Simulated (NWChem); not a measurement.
```csv
,SMILES,formula,geometry optimised at
A,Sc1scnc1,C3H3NS2,PBE0/def2-SVP
B,Cl[SiH]1N=CC=N1,C2H3ClN2Si,PBE0/def2-SVP
C,[Cl][Ta]([Cl])([Cl])([Cl])[Cl],TaCl5,PBE-D3(BJ)/def2-SVP
D,[NH]=[W](=[NH])([NH2])[OH],WN3H5O,PBE0/def2-SVP
```

**Question.** Rank by dipole moment, lowest first, as NWChem gives it at MN15-L/def2-SVP; def2 core potentials past Kr. Flexible species stand in one conformer each, which need not be the lowest.

**Answer.** C (0.00 D), D (1.05 D), A (1.50 D), B (2.11 D)
